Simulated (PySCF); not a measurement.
lithium hydride (HLi), singlet, geometry from GFN2-xTB (such geometries of metal compounds can be far from the true shape).

Input for PySCF:
```python
from pyscf import gto, scf, dft, tdscf

mol = gto.Mole()
mol.atom = '''
    Li   -0.00000000   -0.00000000   -0.34356182
    H     0.00000000    0.00000000    1.03068545
'''
mol.basis = 'def2-svp'
mol.verbose = 4
mol.build()

mf = dft.RKS(mol)
mf.xc = 'b3lyp'
mf.kernel()
td = mf.TDA()
td.nstates = 5
td.kernel()
td.analyze()
```

**Question.** Predict the excitation energies found from B3LYP/def2-SVP, TDA in PySCF.

**Answer.** 3.77, 5.28, 5.28, 5.86, 9.69 eV

**Question.** Estimate the total energy that B3LYP/def2-SVP, TDA returns for this input.

**Answer.** -8.0720 Eh

**Question.** What nuclear repulsion energy does B3LYP/def2-SVP, TDA give?

**Answer.** 1.1552 Eh

**Question.** What is the computed HOMO energy (B3LYP/def2-SVP, TDA)?

**Answer.** -5.35 eV
